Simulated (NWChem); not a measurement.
```
                     SMILES   formula  geometry optimised at
-  ------------------------  --------  ---------------------
A       [OH][GeH]([Cl])[Cl]  GeH2OCl2    PBE-D3(BJ)/def2-SVP
B            [NH2][Be][SeH]   BeNH3Se          PBE0/def2-SVP
C  [O]=[Cr]([OH])(=[S])[Cl]  CrHSO2Cl    PBE-D3(BJ)/def2-SVP
D          O=C=[N][AlH][Cl]  CHAlClNO          PBE0/def2-SVP
```

Rank by dipole moment, lowest first, as NWChem gives it at PBE/def2-SVP. Flexible species stand in one conformer each, which need not be the lowest.

A (0.69 D), D (1.32 D), C (1.88 D), B (2.17 D)
